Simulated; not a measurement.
Values are calculated unless marked as measured or tabulated.
Species: the francium ion Fr+. Configuration: [Xe] 4f14 5d9 6s2 6p6 7p1 (not the ground configuration).

Code: a radial shooting solver on a logarithmic mesh with Libxc functionals. Model: scalar-relativistic Kohn-Sham, SCAN, spin-polarised, spherical densities, finite nucleus; open shells are filled with parallel spins first (spin-orbit coupling, left out, can overturn this in heavy ions); meta-GGA in the generalised Kohn-Sham scheme; Fermi nuclear charge, rms radius 5.6951 fm.

Energy parts (Ry):
total: -48499.2429
kinetic: 55793.8070
electron-nucleus: -121675.1892
Hartree: 18239.3372
exchange-correlation: -857.1979

Orbitals (lengths in bohr, moments of r in powers of bohr; r(max) is where P^2 peaks):
| orbital | occ. | eigenvalue (Ry) | r(max) | <r> |
|---|---|---|---|---|
| 1s up | 1 | -7455.897 | 0.008953 | 0.01480 |
| 1s down | 1 | -7455.896 | 0.008953 | 0.01480 |
| 2s up | 1 | -1367.631 | 0.05249 | 0.06219 |
| 2s down | 1 | -1367.623 | 0.05249 | 0.06219 |
| 2p up | 3 | -1156.410 | 0.04426 | 0.05718 |
| 2p down | 3 | -1156.401 | 0.04426 | 0.05718 |
| 3s up | 1 | -339.4935 | 0.1481 | 0.1603 |
| 3s down | 1 | -339.4890 | 0.1481 | 0.1603 |
| 3p up | 3 | -279.6755 | 0.1495 | 0.1634 |
| 3p down | 3 | -279.6699 | 0.1495 | 0.1634 |
| 3d up | 5 | -223.0493 | 0.1223 | 0.1485 |
| 3d down | 5 | -223.0401 | 0.1223 | 0.1485 |
| 4s up | 1 | -83.73349 | 0.3316 | 0.3500 |
| 4s down | 1 | -83.71727 | 0.3316 | 0.3500 |
| 4p up | 3 | -64.06862 | 0.3516 | 0.3746 |
| 4p down | 3 | -64.05445 | 0.3516 | 0.3746 |
| 4d up | 5 | -42.64900 | 0.3559 | 0.3912 |
| 4d down | 5 | -42.63292 | 0.3560 | 0.3911 |
| 4f up | 7 | -19.48747 | 0.3146 | 0.3970 |
| 4f down | 7 | -19.46988 | 0.3146 | 0.3968 |
| 5s up | 1 | -17.87613 | 0.7041 | 0.7494 |
| 5s down | 1 | -17.76593 | 0.7031 | 0.7487 |
| 5p up | 3 | -12.05148 | 0.7813 | 0.8431 |
| 5p down | 3 | -11.93845 | 0.7806 | 0.8437 |
| 5d up | 5 | -5.52841 | 0.8979 | 1.018 |
| 5d down | 4 | -5.44197 | 0.8982 | 1.021 |
| 6s up | 1 | -3.07737 | 1.551 | 1.710 |
| 6s down | 1 | -3.07342 | 1.549 | 1.713 |
| 6p up | 3 | -1.74225 | 1.851 | 2.091 |
| 6p down | 3 | -1.73107 | 1.859 | 2.094 |
| 7p up | 1 | -0.40366 | 5.189 | 5.711 |

The highest occupied level is 7p up at -5.492 eV. The density falls to 0.001 e/bohr^3 at r = 4.68 bohr. Spin moment in Bohr magnetons: 2. Summed over all electrons, <r^2> = 94.94 bohr^2, which gives a Langevin (diamagnetic) susceptibility term of -75.2 x 10^-6 cm^3/mol.

Empty levels of this run are not shown, since the potential may be unsettled where no density lies.

Time and hardware: the calculation behind this took 0.53 s (wall time) on one thread of Arm Neoverse N1. The host was shared with other jobs, which can slow a run.
